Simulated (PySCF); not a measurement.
Trends in electronic spectra. Theory: TDDFT B3LYP/def2-SVPD, vertical, gas phase, core orbitals frozen in the response in PySCF. Geometries: GFN2-xTB; one conformer of each isolated species. Triplets are in the Tamm–Dancoff approximation. 'Strongest' means the level of largest summed f among the lowest 8 singlets; it needn't be the same kind of state in each.

**Question.** Rank by computed lowest singlet excitation energy, highest first.
A. `F[C@H](Cl)[SiH2]CCCl`
B. `C[Si@H](C=O)C(Cl)(Cl)Cl`
C. `O=C[C@H]([SiH3])C(Cl)(Cl)Cl`
D. `O=C([SiH3])CC(Cl)(Cl)Cl`

**Answer.** A (6.64 eV), C (4.24 eV), D (3.35 eV), B (3.21 eV).

| SMILES | S1 (eV) | LUMO (eV) | strongest (eV) | T1 (eV) | f (strongest) | first f ≥ 0.01 (nm) | S1 mainly |
| --- | --- | --- | --- | --- | --- | --- | --- |
| F[C@H](Cl)[SiH2]CCCl | 6.64 | -0.25 | 7.53 | 6.02 | 0.03 | 187 | H→L+1 (50%) |
| O=C[C@H]([SiH3])C(Cl)(Cl)Cl | 4.24 | -1.74 | 6.25 | 3.67 | 0.02 | 203 | H→L (82%) |
| O=C([SiH3])CC(Cl)(Cl)Cl | 3.35 | -2.18 | 5.83 | 2.72 | 0.03 | 217 | H→L (96%) |
| C[Si@H](C=O)C(Cl)(Cl)Cl | 3.21 | -2.19 | 5.90 | 2.54 | 0.04 | 210 | H→L (98%) |

H and L stand for HOMO and LUMO.

- `F[C@H](Cl)[SiH2]CCCl`: Löwdin shares by element: HOMO chlorine 45% or more, carbon 20% or more, silicon 12%, fluorine 9%; LUMO chlorine 38%, carbon 11% or more, silicon 10% (atoms not listed hold the other 41%).
- `O=C[C@H]([SiH3])C(Cl)(Cl)Cl`: Löwdin shares by element: HOMO oxygen 59%, carbon 25% or more, hydrogen 8% or more; LUMO carbon 35% or more, oxygen 23%, chlorine 14% or more (atoms not listed hold the other 29%).
- `O=C([SiH3])CC(Cl)(Cl)Cl`: S1 has the pattern of n→π* at C=O.
- `C[Si@H](C=O)C(Cl)(Cl)Cl`: S1 has the pattern of n→π* at C=O.

Cost: 4 timed runs behind this (TDDFT B3LYP/def2-SVPD; inputs of 13 to 14 atoms) took 41 s to 1.7 min of wall time each, on one thread of Arm Neoverse N1 or Arm Neoverse V2. The hosts were shared with other jobs, which can slow a run.
